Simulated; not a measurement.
Program: an electronic-structure code.

Input file:

```yaml
crystal:
  periodic: [false, false, false]
  atoms:
    - { symbol: Ta, position_ang: [-0.400843, -0.36183, 0.386248] }
    - { symbol: O, position_ang: [1.126539, 0.058821, 1.2955] }
    - { symbol: H, position_ang: [1.942801, 0.550422, 1.322] }
    - { symbol: Cl, position_ang: [-1.194742, -1.746005, 2.108584] }
    - { symbol: Cl, position_ang: [0.312056, 1.026911, -1.42844] }
    - { symbol: Cl, position_ang: [-2.238229, 1.027367, 0.648662] }
    - { symbol: Cl, position_ang: [-0.342312, -2.17458, -1.058184] }
    - { symbol: Cl, position_ang: [3.568559, 2.141966, 0.404193] }
    - { symbol: H, position_ang: [2.820072, 2.230328, -0.626662] }
basis:
  gaussian: { orbitals: def2-SVP }
hamiltonian:
  xc: hf
neb:
  order_check: false
  images: 4
  f_tol: 0.05
  max_iterations: 8
  climbing: false
  final_atoms:
    - { symbol: Ta, position: [-0.13190357, 0.48350484, 0.31761023] }
    - { symbol: O, position: [2.10646762, -0.01802885, 0.31684585] }
    - { symbol: H, position: [2.45609465, -0.87765711, 0.11282427] }
    - { symbol: Cl, position: [-0.12088841, -0.4276303, 2.49700054] }
    - { symbol: Cl, position: [0.24244524, 1.30514767, -1.8575268] }
    - { symbol: Cl, position: [-2.35822716, 0.97821495, 0.33245395] }
    - { symbol: Cl, position: [-0.15636956, -1.70982014, -0.55239958] }
    - { symbol: Cl, position: [0.78328105, 2.47544326, 1.19090117] }
    - { symbol: H, position: [2.77300113, 0.54422567, 0.69419136] }
  initial_path: idpp
```

Run as:

```bash
$ dft run input.yaml --threads 4 --pin off --max-ram 5120MiB --backend cpu --events-out ev --progress --plain --runs-dir out
```

Q: What does the program answer?

A: The program refused the input.

```
Error: 9 input errors — fix all and re-run
  1. invalid value for `neb.final_atoms`: atom 0 takes position alone, and under basis.gaussian position_ang alone
  2. invalid value for `neb.final_atoms`: atom 1 takes position alone, and under basis.gaussian position_ang alone
  3. invalid value for `neb.final_atoms`: atom 2 takes position alone, and under basis.gaussian position_ang alone
  4. invalid value for `neb.final_atoms`: atom 3 takes position alone, and under basis.gaussian position_ang alone
  5. invalid value for `neb.final_atoms`: atom 4 takes position alone, and under basis.gaussian position_ang alone
  6. invalid value for `neb.final_atoms`: atom 5 takes position alone, and under basis.gaussian position_ang alone
  7. invalid value for `neb.final_atoms`: atom 6 takes position alone, and under basis.gaussian position_ang alone
  8. invalid value for `neb.final_atoms`: atom 7 takes position alone, and under basis.gaussian position_ang alone
  9. invalid value for `neb.final_atoms`: atom 8 takes position alone, and under basis.gaussian position_ang alone
```

Timing: the run behind this (9 atoms in its input) lasted 0.03 s of wall time on 4 threads of Arm Neoverse V2. The host was shared, and the program was a development build.
